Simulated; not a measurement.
Ideal-gas functions of `[CH2][In]([CH3])[Cl]` radical at 298.15 K and 1 bar, from a frequency run at PBE0-D4/def2-TZVP.

Molar mass 179.33 g/mol, point group Cs (symmetry number 1), electronic degeneracy 2, moments of inertia 124.17, 200.297, 321.314 u Å². Harmonic wavenumbers (cm⁻¹, unscaled): 34, 105, 113, 125, 174, 340, 513, 554, 578, 656, 706, 745, 1200, 1357, 1448, 1448, 3068, 3133, 3161, 3173, 3244.

Use S(trans) = R[1.5 ln M + 2.5 ln T − 1.1517]; rotational temperatures θ = 24.2544 K / I; S(rot) = R[ln(√π/σ · √(T³/θAθBθC)) + 1.5]; for each mode x = 1.438777 ν̃/T, S = R[x/(eˣ − 1) − ln(1 − e⁻ˣ)] and H = RT x/(eˣ − 1); 1 cm⁻¹ = 0.0119627 kJ/mol; R = 8.31446 J/(mol·K).

Problem. By hand: the entropy, in J/(mol·K).

Solution. Translation 173.6. Rotation: θ = 0.1953, 0.1211, 0.0755 K, giving 114.6. Vibration, mode by mode: 23.35, 14.06, 13.46, 12.64, 10.01, 5.07, 2.62, 2.24, 2.05, 1.52, 1.25, 1.08, 0.17, 0.09, 0.06, 0.06, 0.00, 0.00, 0.00, 0.00, 0.00, in all 89.7. Electronic 5.8. Sum 383.7 J/(mol·K).

Problem. By hand: H − E and G − E in kJ/mol, counted from the electronic energy.

Solution. Zero-point energy ½ × 25875 × 0.0119627 = 154.8; thermal vibration 12.9; translation, rotation and pV give 4 RT = 9.9. H − E = 177.6 kJ/mol, and G − E = 177.6 − 298.15 × 383.7/1000 = 63.2 kJ/mol.

Vibration gives 23 % of the entropy, 63.5 J/(mol·K) of it from the modes under 150 cm⁻¹: soft modes count most, and the harmonic formula is weakest for them.

Wall times of runs on this molecule (9 atoms): PBE0-D4/def2-TZVP vibrational analysis, 2.7 min; PBE0-D4/def2-TZVP relaxation, 4 min. They ran on 4 threads of Arm Neoverse V1. The hosts were shared, so the times are rough. The program was a development build.
